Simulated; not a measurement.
Cartesian coordinates in Å:
```
O -2.694 -1.229 0.195
C -1.656 -0.755 0.120
Re 0.100 0.046 -0.007
Br 2.474 1.128 -0.179
C -0.233 1.261 1.561
O -0.405 1.952 2.440
C -0.540 1.488 -1.255
O -0.884 2.305 -1.957
C 0.918 -1.316 1.228
O 1.393 -2.073 1.921
C 0.611 -1.089 -1.588
O 0.914 -1.719 -2.477
```

The species carries charge 0 and has multiplicity 1. Re takes the def2 core potential.

Problem. List the PBE/def2-TZVPP orbital energies in eV. (Best estimate.)

Solution. The program gave: Occupied: -13088.01, -1681.13, -1515.50, -1515.43, -1515.43, -513.34, -513.34, -513.34, -513.34, -512.58, -272.93, -272.93, -272.93, -272.93, -272.43, -227.89, -170.07, -169.85, -169.85, -84.70, -66.72, -66.67, -66.67, -66.51, -66.51, -46.62, -46.62, -46.47, -29.64, -29.63, -29.63, -29.63, -28.83, -18.12, -15.75, -14.95, -14.56, -14.56, -14.40, -13.09, -12.80, -12.73, -12.45, -12.45, -12.37, -12.37, -12.34, -12.19, -12.08, -11.92, -11.68, -11.68, -10.91, -10.91, -7.87, -7.63, -7.63, -7.63, -6.02, -6.02. Lowest empty: -3.36, -3.04, -3.04, -2.64, -1.83, -1.83, -1.53, -0.85.
